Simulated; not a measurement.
Species: O III. Configuration: 1s1 2s2 2p2 3p1 (not the ground configuration). Method: scalar-relativistic Kohn-Sham, HCTH/407, spin-polarised, spherical densities, point nucleus; open shells are filled with parallel spins first; computed with a radial shooting solver on a logarithmic mesh with Libxc functionals.

Radial electron density D(r) = 4 pi r^2 rho(r):

```
   r/bohr * D(r) (the largest magnitude, 4.83, reaches the edge; | marks zero)
   0.0179 |     *
  0.02257 |        *
  0.02846 |             *
   0.0359 |                  *
  0.04527 |                         *
  0.05709 |                                 *
    0.072 |                                          *
   0.0908 |                                                  *
   0.1145 |                                                      *
   0.1444 |                                                     *
   0.1821 |                                               *
   0.2297 |                                      *
   0.2896 |                               *
   0.3653 |                               *
   0.4606 |                                      *
   0.5809 |                                                 *
   0.7326 |                                                    *
   0.9239 |                                           *
    1.165 |                          *
    1.469 |            *
    1.853 |     *
    2.337 |    *
    2.947 |    *
    3.717 |  *
    4.687 |*
    5.911 *
    7.455 *
```

D(r) has 2 maxima, at r = 0.125, 0.693 bohr, and minima at 0.327 bohr, inside which lie 1.10 electrons.

The calculation behind this took 0.12 s on one thread (processor not recorded).
